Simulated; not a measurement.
**Nudged elastic band run: CH₈OSSi₂**

The input (input.yaml):

```yaml
crystal:
  periodic: [false, false, false]
  atoms:
    - { symbol: Si, position_ang: [-2.210596, 0.168189, -0.480415] }
    - { symbol: O, position_ang: [-0.686248, -0.026177, 0.179353] }
    - { symbol: C, position_ang: [0.460189, -0.258459, -0.617616] }
    - { symbol: Si, position_ang: [1.933436, -0.421065, 0.567055] }
    - { symbol: S, position_ang: [1.916857, 1.316643, 1.821883] }
    - { symbol: H, position_ang: [-2.601453, -1.051022, -1.254771] }
    - { symbol: H, position_ang: [-2.235642, 1.34689, -1.401744] }
    - { symbol: H, position_ang: [-3.135549, 0.37955, 0.664559] }
    - { symbol: H, position_ang: [0.639747, 0.576012, -1.323142] }
    - { symbol: H, position_ang: [0.352553, -1.180357, -1.223635] }
    - { symbol: H, position_ang: [3.224542, -0.437065, -0.181758] }
    - { symbol: H, position_ang: [1.79466, -1.692447, 1.3391] }
    - { symbol: H, position_ang: [0.568006, 1.244508, 1.926031] }
basis:
  gaussian: { orbitals: def2-SVP }
hamiltonian:
  xc: pbe0
  dispersion: d4
neb:
  order_check: false
  images: 5
  f_tol: 0.05
  max_iterations: 60
  final_atoms:
    - { symbol: Si, position_ang: [-2.06841795, 0.18489554, -0.2816289] }
    - { symbol: O, position_ang: [-0.42346051, 0.12091311, 0.04190812] }
    - { symbol: C, position_ang: [0.53417614, -0.21448382, -0.96673404] }
    - { symbol: Si, position_ang: [2.30375199, -0.7477031, -0.30550786] }
    - { symbol: S, position_ang: [2.03022178, 1.05312093, 1.39122079] }
    - { symbol: H, position_ang: [-2.55209453, -1.14770926, -0.75283418] }
    - { symbol: H, position_ang: [-2.36110015, 1.20833507, -1.33187028] }
    - { symbol: H, position_ang: [-2.72060193, 0.55909312, 1.00377123] }
    - { symbol: H, position_ang: [0.6077304, 0.61643197, -1.6938743] }
    - { symbol: H, position_ang: [0.19278249, -1.10185457, -1.5386335] }
    - { symbol: H, position_ang: [2.10173968, 0.27492134, 2.49196891] }
    - { symbol: H, position_ang: [1.70429756, -1.6922744, 0.74654845] }
    - { symbol: H, position_ang: [0.67147703, 0.85151406, 1.21056555] }
  initial_path:
    images:
      - { positions_ang: [[-2.210596, 0.168189, -0.480415], [-0.686248, -0.026177, 0.179353], [0.460189, -0.258459, -0.617616], [1.933436, -0.421065, 0.567055], [1.916857, 1.316643, 1.821883], [-2.601453, -1.051022, -1.254771], [-2.235642, 1.34689, -1.401744], [-3.135549, 0.37955, 0.664559], [0.639747, 0.576012, -1.323142], [0.352553, -1.180357, -1.223635], [3.224542, -0.437065, -0.181758], [1.79466, -1.692447, 1.3391], [0.568006, 1.244508, 1.926031]] }
      - { positions_ang: [[-2.22946693, 0.15720286, -0.50055943], [-0.74572908, -0.04863867, 0.19093837], [0.39436638, -0.29856343, -0.61057313], [1.94881486, -0.48778842, 0.49816125], [2.04260402, 1.25425595, 1.71934228], [-2.62343892, -1.03584759, -1.28388362], [-2.20123725, 1.34364841, -1.42363691], [-3.19755044, 0.4119833, 0.59243605], [0.58212538, 0.53545383, -1.30065546], [0.27440329, -1.21989376, -1.19362955], [3.24123747, -0.15235758, 0.0054835], [1.80505633, -1.72120179, 1.32837499], [0.72931691, 1.22694688, 1.99310167]] }
      - { positions_ang: [[-2.24833787, 0.14621672, -0.52070386], [-0.80521016, -0.07110033, 0.20252374], [0.32854375, -0.33866785, -0.60353026], [1.96419373, -0.55451183, 0.42926751], [2.16835103, 1.19186889, 1.61680157], [-2.64542485, -1.02067319, -1.31299625], [-2.1668325, 1.34040681, -1.44552983], [-3.25955189, 0.44441661, 0.52031309], [0.52450375, 0.49489566, -1.27816892], [0.19625358, -1.25943051, -1.1636241], [3.25793295, 0.13234985, 0.192725], [1.81545267, -1.74995658, 1.31764997], [0.89062782, 1.20938576, 2.06017233]] }
      - { positions_ang: [[-2.2672088, 0.13523059, -0.54084829], [-0.86469125, -0.093562, 0.21410911], [0.26272113, -0.37877228, -0.59648739], [1.97957259, -0.62123525, 0.36037376], [2.29409805, 1.12948184, 1.51426085], [-2.66741077, -1.00549878, -1.34210887], [-2.13242776, 1.33716522, -1.46742274], [-3.32155333, 0.47684991, 0.44819014], [0.46688213, 0.45433749, -1.25568238], [0.11810387, -1.29896727, -1.13361866], [3.27462842, 0.41705727, 0.3799665], [1.825849, -1.77871137, 1.30692496], [1.05193873, 1.19182463, 2.127243]] }
      - { positions_ang: [[-2.20094518, 0.15178557, -0.45444183], [-0.71761433, -0.0220703, 0.15670878], [0.35320613, -0.32400946, -0.71990294], [2.08763239, -0.6633912, 0.13841322], [2.20613929, 1.1040282, 1.4732475], [-2.62897203, -1.05290227, -1.14568397], [-2.20865189, 1.29422184, -1.42223859], [-3.1212362, 0.50426431, 0.63338384], [0.51383155, 0.50836898, -1.40174635], [0.14299674, -1.23326304, -1.2686236], [2.88366551, 0.36967863, 1.08396731], [1.78533185, -1.74989905, 1.12013279], [0.92511817, 1.07838778, 1.82168385]] }
      - { positions_ang: [[-2.13468156, 0.16834056, -0.36803536], [-0.57053742, 0.04942141, 0.09930845], [0.44369114, -0.26924664, -0.84331849], [2.19569219, -0.70554715, -0.08354732], [2.11818054, 1.07857457, 1.43223414], [-2.59053328, -1.10030577, -0.94925908], [-2.28487602, 1.25127845, -1.37705443], [-2.92091906, 0.53167872, 0.81857753], [0.56078097, 0.56240048, -1.54781033], [0.16788962, -1.16755881, -1.40362855], [2.49270259, 0.32229999, 1.78796811], [1.7448147, -1.72108672, 0.93334062], [0.7982976, 0.96495092, 1.5161247]] }
      - { positions_ang: [[-2.06841795, 0.18489554, -0.2816289], [-0.42346051, 0.12091311, 0.04190812], [0.53417614, -0.21448382, -0.96673404], [2.30375199, -0.7477031, -0.30550786], [2.03022178, 1.05312093, 1.39122079], [-2.55209453, -1.14770926, -0.75283418], [-2.36110015, 1.20833507, -1.33187028], [-2.72060193, 0.55909312, 1.00377123], [0.6077304, 0.61643197, -1.6938743], [0.19278249, -1.10185457, -1.5386335], [2.10173968, 0.27492134, 2.49196891], [1.70429756, -1.6922744, 0.74654845], [0.67147703, 0.85151406, 1.21056555]] }
```

Run as:

```bash
$ dft run input.yaml --threads 2 --pin off --max-ram 3072MiB --backend cpu --events-out ev --progress --plain --runs-dir out
```

Output, in part (warnings, iteration lines, the closing report on the highest movable image, with atoms numbered from 0):

```
NEB end point (image 0): max|allowed force component| = 1.907e-2 eV/Å (the criterion of neb.relax_end_points is 1.000e-2)
NEB end point (image 6): max|allowed force component| = 1.693e-2 eV/Å (the criterion of neb.relax_end_points is 1.000e-2)
NEB iter   1: max|band force component| = 3.397e1 eV/Å  barrier→ = 8.7011 eV  barrier← = 6.5815 eV  Δτ_max = 0.2000 Å  (182 SCF iters)
NEB iter   2: max|band force component| = 7.112e0 eV/Å  barrier→ = 4.0237 eV  barrier← = 1.9040 eV  Δτ_max = 0.2000 Å  (151 SCF iters)
NEB iter   3: max|band force component| = 3.150e0 eV/Å  barrier→ = 2.9643 eV  barrier← = 0.8447 eV  Δτ_max = 0.2000 Å  (142 SCF iters)
NEB iter   4: max|band force component| = 1.880e0 eV/Å  barrier→ = 2.9271 eV  barrier← = 0.8075 eV  Δτ_max = 0.1999 Å  (143 SCF iters)
NEB iter   5: max|band force component| = 1.013e0 eV/Å  barrier→ = 3.0761 eV  barrier← = 0.9565 eV  Δτ_max = 0.1988 Å  (142 SCF iters)
NEB iter   6: max|band force component| = 9.174e-1 eV/Å  barrier→ = 3.2241 eV  barrier← = 1.1044 eV  Δτ_max = 0.1307 Å  (142 SCF iters)
NEB iter   7: max|band force component| = 9.338e-1 eV/Å  barrier→ = 3.1792 eV  barrier← = 1.0596 eV  Δτ_max = 0.0669 Å  (144 SCF iters)
NEB iter   8: max|band force component| = 7.740e-1 eV/Å  barrier→ = 3.0710 eV  barrier← = 0.9513 eV  Δτ_max = 0.0665 Å  (144 SCF iters)
NEB iter   9: max|band force component| = 6.048e-1 eV/Å  barrier→ = 2.9845 eV  barrier← = 0.8648 eV  CI = image 3  Δτ_max = 0.1312 Å  (144 SCF iters)
NEB iter  10: max|band force component| = 2.966e-1 eV/Å  barrier→ = 2.9849 eV  barrier← = 0.8653 eV  CI = image 3  Δτ_max = 0.1992 Å  (144 SCF iters)
NEB iter  11: max|band force component| = 3.025e-1 eV/Å  barrier→ = 2.9292 eV  barrier← = 0.8096 eV  CI = image 3  Δτ_max = 0.2000 Å  (141 SCF iters)
NEB iter  12: max|band force component| = 2.351e-1 eV/Å  barrier→ = 2.8853 eV  barrier← = 0.7656 eV  CI = image 3  Δτ_max = 0.1986 Å  (145 SCF iters)
NEB iter  13: max|band force component| = 2.057e-1 eV/Å  barrier→ = 2.8577 eV  barrier← = 0.7380 eV  CI = image 3  Δτ_max = 0.1996 Å  (143 SCF iters)
NEB iter  14: max|band force component| = 2.253e-1 eV/Å  barrier→ = 2.8327 eV  barrier← = 0.7130 eV  CI = image 3  Δτ_max = 0.1983 Å  (142 SCF iters)
NEB iter  15: max|band force component| = 2.432e-1 eV/Å  barrier→ = 2.8163 eV  barrier← = 0.6967 eV  CI = image 3  Δτ_max = 0.1986 Å  (142 SCF iters)
NEB iter  16: max|band force component| = 2.183e-1 eV/Å  barrier→ = 2.8040 eV  barrier← = 0.6843 eV  CI = image 3  Δτ_max = 0.1951 Å  (141 SCF iters)
NEB iter  17: max|band force component| = 1.999e-1 eV/Å  barrier→ = 2.7970 eV  barrier← = 0.6773 eV  CI = image 3  Δτ_max = 0.1949 Å  (142 SCF iters)
NEB iter  18: max|band force component| = 2.118e-1 eV/Å  barrier→ = 2.7922 eV  barrier← = 0.6726 eV  CI = image 3  Δτ_max = 0.0993 Å  (143 SCF iters)
NEB iter  19: max|band force component| = 2.350e-1 eV/Å  barrier→ = 2.7874 eV  barrier← = 0.6678 eV  CI = image 3  Δτ_max = 0.0499 Å  (141 SCF iters)
NEB iter  20: max|band force component| = 2.351e-1 eV/Å  barrier→ = 2.7864 eV  barrier← = 0.6668 eV  CI = image 3  Δτ_max = 0.0251 Å  (142 SCF iters)
NEB iter  21: max|band force component| = 1.755e-1 eV/Å  barrier→ = 2.7842 eV  barrier← = 0.6646 eV  CI = image 3  Δτ_max = 0.0497 Å  (145 SCF iters)
NEB iter  22: max|band force component| = 1.120e-1 eV/Å  barrier→ = 2.7818 eV  barrier← = 0.6621 eV  CI = image 3  Δτ_max = 0.0312 Å  (144 SCF iters)
NEB iter  23: max|band force component| = 1.143e-1 eV/Å  barrier→ = 2.7806 eV  barrier← = 0.6610 eV  CI = image 3  Δτ_max = 0.0156 Å  (134 SCF iters)
NEB iter  24: max|band force component| = 7.894e-2 eV/Å  barrier→ = 2.7800 eV  barrier← = 0.6604 eV  CI = image 3  Δτ_max = 0.0156 Å  (123 SCF iters)
NEB iter  25: max|band force component| = 3.712e-2 eV/Å  barrier→ = 2.7797 eV  barrier← = 0.6600 eV  CI = image 3  Δτ_max = 0.0000 Å  (252 SCF iters)
Total energy: -29778.85651283 eV, -1094.3527920126 hartree
Atom 0 at    -2.304709     0.157664    -0.622942 Å, force    -0.000019     0.005075    -0.002597 eV/Å
Atom 1 at    -0.806364    -0.137051     0.043259 Å, force    -0.002965    -0.011742     0.005348 eV/Å
Atom 2 at     0.335324    -0.406640    -0.729599 Å, force     0.003223     0.008636    -0.001906 eV/Å
Atom 3 at     1.891735    -0.805963     0.313401 Å, force    -0.003093    -0.009530    -0.002780 eV/Å
Atom 4 at     1.777069     1.372637     1.537063 Å, force     0.002583     0.012603    -0.001731 eV/Å
Atom 5 at    -2.781495    -1.027045    -1.405850 Å, force    -0.000768     0.001164    -0.002364 eV/Å
Atom 6 at    -2.253776     1.336242    -1.546062 Å, force     0.001000     0.000554     0.002411 eV/Å
Atom 7 at    -3.229218     0.430689     0.509512 Å, force    -0.000469    -0.001811     0.000432 eV/Å
Atom 8 at     0.577901     0.434661    -1.411505 Å, force    -0.002244     0.000503    -0.002828 eV/Å
Atom 9 at     0.182883    -1.286593    -1.392122 Å, force     0.002410    -0.004034     0.002866 eV/Å
Atom 10 at     2.811016     0.617717     0.640885 Å, force    -0.001103    -0.002101     0.001322 eV/Å
Atom 11 at     1.369893    -1.630783     1.465704 Å, force     0.001435     0.001620    -0.001412 eV/Å
Atom 12 at     2.450243     0.909665     2.613154 Å, force     0.000009    -0.000938     0.003239 eV/Å
Dipole moment:     0.084062     0.017211    -0.001395 e Å
```

It converged. Neighbouring images differ by up to 2.7 eV, so the band resolves the path poorly. A vibrational analysis at the climbing image gives one clearly imaginary mode, 668i cm⁻¹: a first-order saddle point. The orbitals stay closed-shell, which can raise the energy where a bond breaks towards radicals; this wasn't checked here.

Final band (atoms are numbered from 1 in the order of the input):

```csv
image,path coordinate (Å),energy (kcal/mol),Si4–H11 (Å),S5–H11 (Å)
0,0.00,0.0,1.49,2.97
1,1.41,1.8,1.49,2.95
2,2.81,2.4,1.49,2.96
3,4.22,64.1,1.73,1.56
4,5.71,52.5,2.99,1.35
5,7.20,50.4,3.01,1.35
6,8.70,48.9,2.99,1.35
```

Run time: 14 min on 2 threads of Arm Neoverse N1 (shared host), peak memory 0.33 GiB.
